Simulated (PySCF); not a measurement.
Structure with atom numbers: `[NH2:1][CH2:2][C:3]1=[CH:4][SiH2:5][C:6]1([SiH3:7])[SiH3:8]` (H(Xn): hydrogen on atom n).

Computed data (PySCF 2.14.0 with density-fitted response routines): shielding tensors at PBE0/pcSseg-1 (GIAO), GFN2-xTB structure. In vacuum, relativity neglected, equivalent nuclei averaged, one computed conformer.

Question: Predict the 2D correlation tables (HSQC, COSY, HMBC).

Answer: 

HSQC (one-bond C–H):
| δH | δC |
| --- | --- |
| 5.58 (H(C4)) | 123.9 (C4) |
| 3.36 (H(C2)) | 50.3 (C2) |

COSY cross peaks (H two or three bonds apart, from the bond graph; peaks can be absent where the dihedral angle is near 90°):
| δH | δH |
| --- | --- |
| 5.58 (H(C4)) | 4.87 (H(Si5)) |

HMBC (two and three bonds, from the bond graph):
| δH | δC |
| --- | --- |
| 5.58 (H(C4)) | 187.5 (C3), 50.3 (C2), 11.5 (C6) |
| 4.87 (H(Si5)) | 187.5 (C3), 123.9 (C4), 11.5 (C6) |
| 4.16 (H(Si7)/H(Si8)) | 187.5 (C3), 11.5 (C6) |
| 3.36 (H(C2)) | 187.5 (C3), 123.9 (C4), 11.5 (C6) |

Scale: $^{1}$H (σref 31.72) and $^{13}$C (σref 186.93) vs TMS (reference shieldings calculated alike).

Short H···H contacts in this conformer between protons four or more bonds apart (candidates for NOE cross peaks, intensity ∝ r⁻⁶): H(C2)···H(Si7) 2.72 Å, H(C2)···H(C4) 2.76 Å.

OH/NH shifts are gas-phase values; hydrogen bonding in solution moves them, usually downfield. Shifts are as computed. Against solution values, carbons near 30 ppm lie about +3 ppm off and those near 130 ppm about +5 ppm. Of 1211 compounds with measured shifts, 218 miss one by over three times the rms of a fit or turn the order of signals round; such compounds aren't used in these exercises.

The PBE0/pcSseg-1 NMR shielding run behind this (21 atoms in its input) took 61 s of wall time on one thread of Arm Neoverse V1, with a peak memory of 1 GiB. The host was shared, so the time is rough.
